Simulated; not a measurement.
Isoelectronic series with 56 electrons, each ion in its NIST ground configuration. Method: Dirac Kohn-Sham, LDA (Slater exchange, Perdew-Wang correlation), spin-unpolarised, spherical densities, point nucleus; open shells are shared between the two j in proportion to 2j + 1; computed with a radial shooting solver on a logarithmic mesh with Libxc functionals. Total energies (hartree) and orbital eigenvalues (hartree) (* marks an orbital that is empty in some or all of the ions):

| ion | configuration | E (hartree) | 5p3/2* | 5p1/2* |
|---|---|---|---|---|
| Ba | [Xe] 6s2 | -8133.0669 | -0.66701 | -0.74479 |
| Pr3+ | [Xe] 4f2 | -9234.4598 | -1.69806 | -1.81531 |
| Sm6+ | [Kr] 4d10 4f4 5s2 5p4 | -10418.3561 | -3.39924 | -3.58120 |
| Tb9+ | [Kr] 4d10 4f6 5s2 5p2 | -11688.2285 | -5.44360 | -5.70994 |
| Er12+ | [Kr] 4d10 4f8 5s2 | -13046.7966 | -7.80513 | -8.18025 |
| Lu15+ | [Kr] 4d10 4f10 | -14493.9958 | -10.51911 | -11.03667 |
| W18+ | [Kr] 4d10 4f10 | -16034.6335 | -13.83723 | -14.55272 |
| Ir21+ | [Kr] 4d10 4f10 | -17669.5663 | -17.55527 | -18.51674 |
| Hg24+ | [Kr] 4d10 4f10 | -19401.9013 | -21.66873 | -22.93210 |
| Bi27+ | [Kr] 4d10 4f10 | -21235.1962 | -26.17546 | -27.80583 |
| Rn30+ | [Kr] 4d10 4f10 | -23173.5265 | -31.07481 | -33.14784 |
| Ac33+ | [Kr] 4d10 4f10 | -25221.5788 | -36.36713 | -38.97074 |
| U36+ | [Kr] 4d10 4f10 | -27384.7729 | -42.05346 | -45.28981 |
| Am39+ | [Kr] 4d10 4f10 | -29669.4241 | -48.13539 | -52.12330 |
| Cf42+ | [Kr] 4d10 4f10 | -32082.9588 | -54.61493 | -59.49285 |

Timing: 15 timed runs behind this took 0.12 to 0.17 s of wall time each (median 0.13 s), on one thread (processor not recorded).
